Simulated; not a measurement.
Consider the ligand exchange at a B–C bond: `BC1=CB1` + `O[SiH](S)Cl` → `BO[SiH](S)Cl` + `B1C=C1`.

Computed with an electronic-structure code on PBE0-D4/def2-TZVP structures; ΔE is electronic, products minus reactants. CCSD(T)/CBS is the MP2 limit (def2-TZVPP, def2-QZVPP) plus CCSD(T) − MP2 in def2-TZVPP, frozen cores. This one scheme is used for every species. Functionals use def2-TZVPP. B3LYP here is the variant with VWN-RPA as its local correlation; programs differ in this. Each species was taken in one conformer, which may not be the lowest.

```json
{"level": "ωB97M-V", "ΔE (kJ/mol)": "-74.7"}
{"level": "B2PLYP", "ΔE (kJ/mol)": "-79.6"}
{"level": "PBE0", "ΔE (kJ/mol)": "-62.5"}
{"level": "B3LYP", "ΔE (kJ/mol)": "-78.7"}
{"level": "SCS-MP2/def2-TZVPP", "ΔE (kJ/mol)": "-84.0"}
{"level": "CCSD/def2-TZVPP", "ΔE (kJ/mol)": "-85.0"}
{"level": "HF/def2-QZVPP", "ΔE (kJ/mol)": "-120.5"}
{"level": "MP2/CBS(def2)", "ΔE (kJ/mol)": "-71.2"}
```

(1) What does CCSD(T)/CBS give? (An estimate is asked.)

Largest T1 diagnostic among the species: 0.013.

## Answers

(1) The calculation gave: -75.5 kJ/mol. The listed levels differ from it by 0.8, -4.1, 13.0, -3.2, -8.5, -9.5, -45.0, 4.3 kJ/mol.

In def2-TZVPP, CCSD(T) changes the Hartree–Fock value by +42.0 kJ/mol (the triples alone add +7.1 kJ/mol) and MP2 changes it by +46.2 kJ/mol. From PBE to PBE0 (25 % exact exchange), in def2-TZVPP and without D4, ΔE moves by −11.3 kJ/mol.

CCSD(T)/CBS has its own doubt, a few kJ/mol and more with outer-core shells, so smaller differences from it don't rank the levels.

Wall times of runs on species here (6 to 9 atoms): PBE0-D4/def2-TZVPP single point (4 runs), 0.85 to 4.2 s each on 2 to 4 threads; wB97M-V/def2-TZVPP single point (4 runs), 3.2 to 15 s each on 2 to 4 threads; CCSD(T)/def2-TZVPP single point (4 runs), 2.7 to 72 s each on 2 to 4 threads; CCSD(T)/def2-QZVPP single point, 4.5 min on 2 threads. They ran on various AMD EPYC and Arm Neoverse processors. The hosts were shared, and the program was a development build.
